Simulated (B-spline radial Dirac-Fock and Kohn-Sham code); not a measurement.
## Core and valence levels of Mt⁶⁸⁺

System: the Mt⁶⁸⁺ ion, configuration [Kr] 4d5 (predicted ground configuration); nuclear rms radius 6.0196 fm (A = 277).

Calculated with a B-spline atomic structure program, using ΔSCF Dirac-Fock with Breit, self-energy and vacuum polarisation, finite nucleus, configuration average. No correlation. Energies are counted from the vacuum level.

All terms are in eV, carry their sign (relaxation lowers the binding energy) and add up to the binding energy; ⟨r⟩ is the mean radius of the orbital in the initial state.

```
subshell  −ε (Koopmans)  relaxation    Breit  self-energy  vacuum polarisation  binding energy  ⟨r⟩ (bohr)
      1s       183044.2      -82.20  -891.72      -714.64               237.36        181593.0       0.010
      2s        40287.4      -32.79  -125.10      -134.02                44.62         40040.1       0.042
   2p1/2        39243.7      -40.04  -206.31       -26.76                10.06         38980.6       0.033
   2p3/2        29930.2      -29.70   -92.87       -12.22                -1.15         29794.3       0.046
      3s        13771.0       -8.88   -28.85       -31.85                10.99         13712.4       0.111
   3p1/2        13292.5      -10.34   -46.45        -7.32                 2.79         13231.1       0.103
   3p3/2        10978.1       -7.31   -20.41        -3.80                -0.37         10946.2       0.124
   3d3/2        10263.5       -9.86   -19.18         1.50                -0.41         10235.6       0.106
   3d5/2         9853.1       -8.80   -13.13         0.55                -0.37               ?       0.112
      4s         6401.4       -1.45    -9.64       -10.48                 3.64          6383.4       0.226
   4p1/2         6171.1       -1.68   -14.99        -2.38                 0.95          6153.0       0.220
   4p3/2         5394.2       -1.17    -6.44        -1.30                -0.13          5385.2       0.252
      4d         4988.8       -1.28    -4.68         0.25                -0.13          4983.0       0.247
```

Q: Which binding energy belongs in the row of 3d5/2?

A: 9831.4 eV, the sum of the terms in that row (to rounding).

For the deepest level, K (1s), the Breit terms make up -0.491 % of the binding energy, QED -0.263 % and orbital relaxation -0.045 %.

Spin-orbit splittings: 2p 9186.3 eV, 3p 2284.9 eV, 3d 404.2 eV, 4p 767.8 eV.

Going to the tabulated ground configuration of the next ion removes an electron from N4,5 (4d), computed at 4983.0 eV. NIST lists 4920 ± 50 eV as the ionisation energy of this species (theoretical), -63.01 eV from the computed value. Where a p, d or f shell is open in either ion the computed value averages over both j values and all terms, while the table refers to the lowest levels; that difference holds spin-orbit splitting (largest in heavy or highly charged ions), term energies where several electrons share open shells, and correlation, and it can reach 10 % or more.
